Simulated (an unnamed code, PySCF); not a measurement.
Gas-phase reaction (SMILES): C[Si](C)(C)F [fluoro(trimethyl)silane] + F (HF) -> C[Si](C)(F)F + C (CH4); hydrogen fluoride cleaves one Si-C bond, a model of a ligand-exchange step.

Geometries: B3LYP-D3(BJ)/def2-TZVP minima from the unnamed code. Correlated levels leave the core frozen unless marked. Spin-orbit coupling is left out. No relativistic terms. Basis-set limits of correlation are two-point, X^-3; Hartree-Fock from the larger set. Thermal terms are rigid-rotor harmonic-oscillator values from B3LYP-D3(BJ) frequencies (unnamed code or PySCF) at 298.15 K and 1 atm. 1 Eh = 627.5095 kcal/mol.

```json
[
 {"species": "C[Si](C)(C)F", "E, CCSD(T)/CBS(cc-pV(T+d)Z,cc-pV(Q+d)Z) (unnamed code) (Eh)": "-508.54862", "E, wB97X-V/def2-TZVPD (unnamed code) (Eh)": "-509.17032", "H - E (Eh)": "0.12234"},
 {"species": "F (HF)", "E, CCSD(T)/CBS(cc-pV(T+d)Z,cc-pV(Q+d)Z) (unnamed code) (Eh)": "-100.39146", "E, wB97X-V/def2-TZVPD (unnamed code) (Eh)": "-100.45520", "H - E (Eh)": "0.01259"},
 {"species": "C[Si](C)(F)F", "E, CCSD(T)/CBS(cc-pV(T+d)Z,cc-pV(Q+d)Z) (unnamed code) (Eh)": "-568.54409", "E, wB97X-V/def2-TZVPD (unnamed code) (Eh)": "-569.17185", "H - E (Eh)": "0.08775"},
 {"species": "C (CH4)", "E, CCSD(T)/CBS(cc-pV(T+d)Z,cc-pV(Q+d)Z) (unnamed code) (Eh)": "-40.45816", "E, wB97X-V/def2-TZVPD (unnamed code) (Eh)": "-40.51531", "H - E (Eh)": "0.04840"}
]
```

### Question
Work out ΔE and ΔH at 298.15 K at the first level, then ΔH at the second.

### Answer

1. ΔE = [(-568.54409) + (-40.45816)] - [(-508.54862) + (-100.39146)] = -0.06217 Eh = -39.0 kcal/mol at CCSD(T)/CBS(cc-pV(T+d)Z,cc-pV(Q+d)Z).
2. The terms H - E add up to 0.00122 Eh, so ΔH = (-0.06217 + (0.00122))×627.5095 = -38.2 kcal/mol.
3. At wB97X-V/def2-TZVPD the same steps give ΔE = -38.7 and ΔH = -37.9 kcal/mol, a shift of +0.3 from the first level.
4. These values are not checked against measurement here, since the tables used lack a sound gas-phase enthalpy of formation for at least one species.
